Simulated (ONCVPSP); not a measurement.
## Plane-wave convergence, ONCV potential for gadolinium (Gd)

```json
{
 "Element": "gadolinium (Gd)",
 "Generator": "ONCVPSP 4.0.1",
 "Type": "optimised norm-conserving Vanderbilt (ONCV)",
 "Functional": "PBEsol",
 "Relativity": "scalar-relativistic",
 "Frozen core": "[Kr] 4d10",
 "Valence charge": "18",
 "Reference configuration": "4f7 5s2 5p6 5d1 6s0.5 (charge +1.5)",
 "Partial waves": "5s+6s: rc 2.30 bohr, ncon 4, nbas 9, qcut 6.2 1/bohr, 2 projectors; 5p: rc 1.90 bohr, ncon 4, nbas 7, qcut 5.7 1/bohr, 2 projectors, debl 1.2 Ha; 5d: rc 2.10 bohr, ncon 3, nbas 6, qcut 4.1 1/bohr, 2 projectors, debl 1.1 Ha; 4f: rc 0.80 bohr, ncon 4, nbas 9, qcut 18.9 1/bohr, local",
 "Local potential": "the f channel",
 "Core correction": "Teter function, fcfact 5.75, rcfact 1.35"
}
```

In the p channel the program set the typed energies aside and used -1.367, 0.250 Ha.

Task: For each optimised wave give the share of its norm inside rc, the residual kinetic energy above qcut (Ha) and the cutoffs (Ha) for errors of 10, 1, 0.1 and 0.01 mHa per electron.

Result:

```json
{"wave": "5s", "norm inside rc": "0.971", "residual KE": "5.4e-08", "10 mHa": "8.0", "1 mHa": "11.3", "0.1 mHa": "13.8", "0.01 mHa": "15.7"}
{"wave": "6s", "norm inside rc": "0.119", "residual KE": "1.7e-07", "10 mHa": "6.6", "1 mHa": "10.9", "0.1 mHa": "13.8", "0.01 mHa": "15.9"}
{"wave": "5p", "norm inside rc": "0.771", "residual KE": "1.4e-04", "10 mHa": "5.7", "1 mHa": "13.0", "0.1 mHa": "17.9", "0.01 mHa": "40.0"}
{"wave": "p projector 2", "norm inside rc": "0.049", "residual KE": "9.0e-05", "10 mHa": "4.7", "1 mHa": "11.5", "0.1 mHa": "16.2", "0.01 mHa": "31.0"}
{"wave": "5d", "norm inside rc": "0.424", "residual KE": "7.3e-04", "10 mHa": "6.0", "1 mHa": "8.2", "0.1 mHa": "16.9", "0.01 mHa": "30.6"}
{"wave": "d projector 2", "norm inside rc": "0.209", "residual KE": "2.0e-03", "10 mHa": "6.8", "1 mHa": "9.1", "0.1 mHa": "16.1", "0.01 mHa": "29.8"}
{"wave": "4f", "norm inside rc": "0.551", "residual KE": "1.8e-04", "10 mHa": "143.9", "1 mHa": "163.2", "0.1 mHa": "219.1", "0.01 mHa": "543.2"}
```

The occupied waves need 163 Ha and 219 Ha for 1 and 0.1 mHa. Note: ghosts flagged at negative energy: s at -973.8 eV, s at -49.0 eV, p at -536.0 eV, d at -179.1 eV; no localised positive-energy state flagged. A true bound ghost makes a file unfit for plane-wave use.

The ONCVPSP run behind this took 6.8 s on one thread (processor not recorded).
